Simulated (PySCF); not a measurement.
Choosing a molecule for a target property.

All species are isolated and taken at one optimised geometry, non-relativistic unless stated. Electronic properties by PySCF.

Dipoles, sizes and rotational constants follow the conformer. The torsions of the flexible species, by atom-mapped SMILES:
- `[CH3:1][C@@H:2]([SiH2:3][PH2:4])[SiH2:5][C:6]([F:7])([F:8])[F:9]`: C1–C2–Si3–P4 180°, C1–C2–Si5–C6 -54°, C2–Si5–C6–F7 -167°, H–P4–Si3–C2 -100°, H–P4–Si3–C2 167°
- `[CH3:1][C:2]1=[CH:3][SiH2:4][C:5]([C:6]([F:7])([F:8])[F:9])=[CH:10]1`: Si4–C5–C6–F7 180°
- `[CH2:1]=[CH:2][CH2:3][CH2:4]/[C:5]([CH2:6][CH3:7])=[C:8](/[CH3:9])[F:10]`: C1–C2–C3–C4 -118°, C2–C3–C4–C5 67°, C3–C4–C5–C6 -96°, C4–C5–C6–C7 -84°
- `[CH2:1]=[C:2]1[O:3][Si@@H:4]([C:5]#[N:6])[CH:7]=[CH:8][C@@H:9]1[OH:10]`: H–O10–C9–C8 -174°
- `[CH3:1][CH2:2][CH2:3][CH2:4][P@H:5](=[O:6])[CH2:7][CH3:8]`: C1–C2–C3–C4 -179°, C2–C3–C4–P5 -62°, C3–C4–P5–O6 -43°, C4–P5–C7–C8 -176°

(1) Wanted: HOMO energy below -7.5 eV (PBE0/pcSseg-1) and dipole moment below 0.6 D (PBE0/pcSseg-1), at GFN2-xTB geometries. Which candidate meets both?
A. `FN(F)F`
B. `C[C@@H]1C=CO[C@H]1C`
C. `C=CCC/C(CC)=C(/C)F`
D. `CC1=C[SiH2]C(C(F)(F)F)=C1`
E. `C=C1O[Si@@H](C#N)C=C[C@@H]1O`
F. `C(F)([SiH2][C@@H](C)[SiH2]P)(F)F`

(2) Wanted: HOMO–LUMO gap below 8 eV (PBE0/pcSseg-1) and smallest rotational constant above 1 GHz (GFN2-xTB), at GFN2-xTB geometries. Which candidate meets both?
A. `CCCC[P@H](=O)CC`
B. `FC([SiH2][C@H]([SiH2]P)C)(F)F`
C. `C[C@@H]1C=CO[C@H]1C`
D. `C=CCC/C(CC)=C(/C)F`

Answers

(1) A. Computed values:
```
                         species  HOMO energy  dipole moment
                          FN(F)F    -10.07 eV         0.10 D
C(F)([SiH2][C@@H](C)[SiH2]P)(F)F     -7.67 eV         2.21 D
    C=C1O[Si@@H](C#N)C=C[C@@H]1O     -7.29 eV         5.43 D
       CC1=C[SiH2]C(C(F)(F)F)=C1     -7.17 eV         3.48 D
              C=CCC/C(CC)=C(/C)F     -6.49 eV         1.51 D
             C[C@@H]1C=CO[C@H]1C     -6.11 eV         1.14 D
```

(2) C. Computed values:
```csv
species,HOMO–LUMO gap,smallest rotational constant
C=CCC/C(CC)=C(/C)F,6.95 eV,0.755 GHz
C[C@@H]1C=CO[C@H]1C,7.07 eV,1.908 GHz
FC([SiH2][C@H]([SiH2]P)C)(F)F,7.73 eV,0.508 GHz
CCCC[P@H](=O)CC,8.72 eV,0.702 GHz
```

Run times: 7 timed runs behind this (PBE0/pcSseg-1 NMR shielding; inputs of 4 to 25 atoms) took 2 s to 2.6 min of wall time each (median 40 s), on one thread of various Arm Neoverse and Intel Xeon processors (where recorded). Some hosts were shared, so the times are rough.
